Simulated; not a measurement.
At XXXII, configuration [Kr] 4d10 4f8 (the NIST ground configuration).

All-electron calculation, scalar-relativistic Kohn-Sham, PBE, spin-polarised, spherical densities, finite nucleus; open shells are filled with parallel spins first (spin-orbit coupling, left out, can overturn this in heavy ions); Fermi nuclear charge, rms radius 5.5391 fm. Program: a radial shooting solver on a logarithmic mesh with Libxc functionals.

Energy parts (eV):
| part | energy |
|---|---|
| total | -609019.20 |
| kinetic | 696959.93 |
| electron-nucleus | -1468371.35 |
| Hartree | 172463.12 |
| exchange-correlation | -10070.90 |

Orbitals (lengths in bohr, moments of r in powers of bohr; <r^-3> diverges for s and p1/2; r(max) is where P^2 peaks):
[
 {"orbital": "1s up", "occ.": "1", "eigenvalue (eV)": "-96910.87", "<r^-3>": "-", "<r^2>": "0.0003253", "<r^4>": "2.954e-07", "r(max)": "0.009303"},
 {"orbital": "1s down", "occ.": "1", "eigenvalue (eV)": "-96910.89", "<r^-3>": "-", "<r^2>": "0.0003253", "<r^4>": "2.954e-07", "r(max)": "0.009303"},
 {"orbital": "2s up", "occ.": "1", "eigenvalue (eV)": "-18427.86", "<r^-3>": "-", "<r^2>": "0.004910", "<r^4>": "0.00004196", "r(max)": "0.05433"},
 {"orbital": "2s down", "occ.": "1", "eigenvalue (eV)": "-18427.60", "<r^-3>": "-", "<r^2>": "0.004909", "<r^4>": "0.00004195", "r(max)": "0.05433"},
 {"orbital": "2p up", "occ.": "3", "eigenvalue (eV)": "-15836.46", "<r^-3>": "34180", "<r^2>": "0.004235", "<r^4>": "0.00003567", "r(max)": "0.04555"},
 {"orbital": "2p down", "occ.": "3", "eigenvalue (eV)": "-15836.24", "<r^-3>": "34180", "<r^2>": "0.004235", "<r^4>": "0.00003566", "r(max)": "0.04555"},
 {"orbital": "3s up", "occ.": "1", "eigenvalue (eV)": "-5279.521", "<r^-3>": "-", "<r^2>": "0.03138", "<r^4>": "0.001480", "r(max)": "0.1532"},
 {"orbital": "3s down", "occ.": "1", "eigenvalue (eV)": "-5272.064", "<r^-3>": "-", "<r^2>": "0.03132", "<r^4>": "0.001475", "r(max)": "0.1531"},
 {"orbital": "3p up", "occ.": "3", "eigenvalue (eV)": "-4543.038", "<r^-3>": "8078", "<r^2>": "0.03274", "<r^4>": "0.001673", "r(max)": "0.1540"},
 {"orbital": "3p down", "occ.": "3", "eigenvalue (eV)": "-4535.335", "<r^-3>": "8102", "<r^2>": "0.03267", "<r^4>": "0.001666", "r(max)": "0.1539"},
 {"orbital": "3d up", "occ.": "5", "eigenvalue (eV)": "-3827.042", "<r^-3>": "957.3", "<r^2>": "0.02711", "<r^4>": "0.001278", "r(max)": "0.1255"},
 {"orbital": "3d down", "occ.": "5", "eigenvalue (eV)": "-3821.148", "<r^-3>": "960.3", "<r^2>": "0.02703", "<r^4>": "0.001270", "r(max)": "0.1254"},
 {"orbital": "4s up", "occ.": "1", "eigenvalue (eV)": "-1974.709", "<r^-3>": "-", "<r^2>": "0.1402", "<r^4>": "0.02776", "r(max)": "0.3383"},
 {"orbital": "4s down", "occ.": "1", "eigenvalue (eV)": "-1963.697", "<r^-3>": "-", "<r^2>": "0.1405", "<r^4>": "0.02791", "r(max)": "0.3385"},
 {"orbital": "4p up", "occ.": "3", "eigenvalue (eV)": "-1723.407", "<r^-3>": "2227", "<r^2>": "0.1573", "<r^4>": "0.03546", "r(max)": "0.3559"},
 {"orbital": "4p down", "occ.": "3", "eigenvalue (eV)": "-1713.042", "<r^-3>": "2214", "<r^2>": "0.1578", "<r^4>": "0.03570", "r(max)": "0.3562"},
 {"orbital": "4d up", "occ.": "5", "eigenvalue (eV)": "-1448.386", "<r^-3>": "246.5", "<r^2>": "0.1659", "<r^4>": "0.04116", "r(max)": "0.3563"},
 {"orbital": "4d down", "occ.": "5", "eigenvalue (eV)": "-1438.118", "<r^-3>": "244.5", "<r^2>": "0.1667", "<r^4>": "0.04158", "r(max)": "0.3567"},
 {"orbital": "4f up", "occ.": "7", "eigenvalue (eV)": "-1157.856", "<r^-3>": "56.82", "<r^2>": "0.1540", "<r^4>": "0.03916", "r(max)": "0.3059"},
 {"orbital": "4f down", "occ.": "1", "eigenvalue (eV)": "-1146.205", "<r^-3>": "56.49", "<r^2>": "0.1554", "<r^4>": "0.03998", "r(max)": "0.3068"}
]

The highest occupied level is 4f down at -1146.2 eV. The spin density at the nucleus is -65.7 e/bohr^3 (1s 0.2, 2s -13.2, 3s -130.5, 4s 77.7). Summed over all electrons, <r^2> = 4.688 bohr^2, which gives a Langevin (diamagnetic) susceptibility term of -3.71 x 10^-6 cm^3/mol. For comparison, the ionisation energy in NIST's Atomic Spectra Database is 1180 eV (theoretical). In exact Kohn-Sham theory the highest level is minus the ionisation energy, but local and semilocal functionals leave it too shallow, through self-interaction and a potential that decays too fast; potentials with the right tail come closer. The electron density at the nucleus is 3.802e+06 e/bohr^3 (large components only). Spin moment in Bohr magnetons: 6.

Time and hardware: the run behind this needed 0.27 s (wall time) on one thread (processor not recorded).
